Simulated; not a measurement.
The numbers below are computed, except where a source is named.
Ionisation ladder of francium, from Fr I to Fr V. Each ion is in the ground configuration listed by NIST, and IE = E(next ion) - E(this ion). Code: a radial shooting solver on a logarithmic mesh with Libxc functionals. Model: Dirac Kohn-Sham, BLYP, spin-unpolarised, spherical densities, finite nucleus; open shells are shared between the two j in proportion to 2j + 1; Fermi nuclear charge, rms radius 5.6951 fm.

| species | configuration | E (hartree) | IE, Delta-SCF (eV) | IE, NIST (eV) | kind | error (eV) |
|---|---|---|---|---|---|---|
| Fr I | [Rn] 7s1 | -24319.5748 | 4.046 | 4.073 | exp. | -0.026 |
| Fr II | [Rn] | -24319.4261 | 22.180 | 22 | semi-emp. | -0.220 |
| Fr III | [Hg] 6p5 | -24318.6110 | 31.931 | 34 | semi-emp. | -1.569 |
| Fr IV | [Hg] 6p4 | -24317.4376 | 42.271 | 39 | theory | +3.171 |
| Fr V | [Hg] 6p3 | -24315.8841 | 53.116 | 50 | theory | +3.116 |

Reference values: NIST Atomic Spectra Database (exp. = measured, semi-emp. = semi-empirical, theory = theoretical value adopted there). Errors are taken from the NIST values before rounding. The ionisation energy per charge of the ion left behind rises most, in proportion, at Fr II ([Rn]), from 4.046 to 11.090 eV. Against the entries that are not theoretical the mean signed error is -2.1 % and the largest -4.7 %. Spin polarisation and multiplet splitting are left out, so open shells lie too high by an amount that depends on their filling. Sharing an open shell by 2j + 1 raises it above the true ground level by a part of the spin-orbit splitting, which enters the differences from NIST.

Beside tabulated values, note that spin-unpolarised runs miss the spin-polarisation part of the exchange energy of open shells.

Timing: 6 timed runs behind this took 0.13 to 2.6 s of wall time each (median 0.14 s), on one thread (processor not recorded).
